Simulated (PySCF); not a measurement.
# How the method moves the HOMO and LUMO of `CC(F)(F)C1=CC1`

Species: C5H6F2.
Numbering: `[CH3:1][C:2]([F:3])([F:4])[C:5]1=[CH:6][CH2:7]1` (hydrogens: H8, H9, H10 on C1; H11 on C6; H12, H13 on C7)

Geometry (PBE0-D3(BJ)/def2-SVP, Å), atoms numbered from 1 in this order:
```
atom  x, y, z in Å
C1    -1.4604   -0.1284   -0.6559
C2    -0.5626   -0.2416    0.5502
F3    -1.0082    0.6080    1.5174
F4    -0.6485   -1.4962    1.0628
C5     0.8588    0.0709    0.2675
C6     2.0980   -0.2981    0.1856
C7     1.8149    1.1323   -0.1775
H8    -2.4931   -0.3382   -0.3442
H9    -1.1553   -0.8540   -1.4212
H10   -1.4054    0.8861   -1.0718
H11    2.8564   -1.0691    0.2889
H12    2.0868    1.9386    0.5211
H13    1.8395    1.4423   -1.2347
```

Basis pcSseg-1 throughout (PySCF), one geometry. Isolated species at its PBE0-D3(BJ)/def2-SVP geometry (one conformer only).

**Question.** How do the orbital energies, the gap and the dipole change with the method?

**Answer.** 
```json
{"method": "BLYP", "kind": "GGA", "HOMO (eV)": "-6.23", "LUMO (eV)": "-1.25", "gap (eV)": "4.99", "μ (D)": "1.89", "SCF cycles": "14"}
{"method": "OPBE", "kind": "GGA", "HOMO (eV)": "-6.34", "LUMO (eV)": "-1.27", "gap (eV)": "5.07", "μ (D)": "1.86", "SCF cycles": "14"}
{"method": "B97-D", "kind": "GGA", "HOMO (eV)": "-6.35", "LUMO (eV)": "-1.29", "gap (eV)": "5.06", "μ (D)": "1.95", "SCF cycles": "14"}
{"method": "PBE", "kind": "GGA", "HOMO (eV)": "-6.37", "LUMO (eV)": "-1.40", "gap (eV)": "4.97", "μ (D)": "1.89", "SCF cycles": "14"}
{"method": "KT2", "kind": "GGA", "HOMO (eV)": "-6.39", "LUMO (eV)": "-1.39", "gap (eV)": "4.99", "μ (D)": "1.95", "SCF cycles": "15"}
{"method": "BP86", "kind": "GGA", "HOMO (eV)": "-6.48", "LUMO (eV)": "-1.50", "gap (eV)": "4.98", "μ (D)": "1.93", "SCF cycles": "14"}
{"method": "LDA", "kind": "LDA", "HOMO (eV)": "-6.52", "LUMO (eV)": "-1.68", "gap (eV)": "4.84", "μ (D)": "2.02", "SCF cycles": "14"}
{"method": "mPW1PW91", "kind": "global hybrid", "HOMO (eV)": "-7.60", "LUMO (eV)": "-0.36", "gap (eV)": "7.23", "μ (D)": "2.10", "SCF cycles": "14"}
```

The HOMO spans 1.37 eV, from BLYP down to mPW1PW91, and the gap runs from 4.84 eV (LDA) to 7.23 eV (mPW1PW91). The dipole ranges from 1.86 D (OPBE) to 2.10 D (mPW1PW91). This basis has no diffuse functions.

Timing: 8 timed runs behind this (inputs of 13 atoms) took 14 to 19 s of wall time each (median 18 s), on one thread of Arm Neoverse V2. Of these: mPW1PW91/pcSseg-1 NMR shielding, 14 s; LDA/pcSseg-1 NMR shielding, 14 s; OPBE/pcSseg-1 NMR shielding, 18 s; PBE/pcSseg-1 NMR shielding, 18 s; BLYP/pcSseg-1 NMR shielding, 18 s; KT2/pcSseg-1 NMR shielding, 19 s. This isn't a like-for-like benchmark. The hosts were shared, so the times are rough.
